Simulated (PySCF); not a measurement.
C$_{2}$F$_{5}$, charge +1, singlet, at a GFN2-xTB geometry (a state made from the parent by changing its charge).

The PySCF input:
```python
from pyscf import gto, scf, mp

mol = gto.M(
    atom='''
F     1.33876557   -1.30567847   -0.13426292
C     0.89470768   -0.14295715   -0.05303785
F     1.69231790    0.72838281    0.34732500
C    -0.67709133    0.14362895   -0.10956020
F    -0.94545077   -0.11469569    1.17852704
F    -0.93554188    1.38027540   -0.39666430
F    -1.29516840   -0.68873192   -0.88652611
''',
    basis='cc-pvdz',
    charge=1,
    verbose=4,
)

mf = scf.RHF(mol)
mf.kernel()

pt = mp.MP2(mf, frozen=7)
pt.kernel()
print('E(MP2) = %.10f' % pt.e_tot)
```

Problem. Estimate the total energy that MP2/cc-pVDZ (PySCF) returns for this input.

Solution. -573.7386 Eh

Problem. Give the SCF-reference HOMO-LUMO gap at the level MP2/cc-pVDZ.

Solution. 17.05 eV

Problem. Predict the SCF-reference Mulliken (on the basis functions themselves) charges in atom order from MP2/cc-pVDZ.

Solution. F1 0.00, C2 0.67, F3 0.00, C4 0.82, F5 -0.20, F6 -0.15, F7 -0.15

Problem. Estimate the number of basis functions that MP2/cc-pVDZ returns for this input.

Solution. 98

Problem. Estimate the SCF-reference HOMO energy that MP2/cc-pVDZ returns for this input.

Solution. -23.62 eV
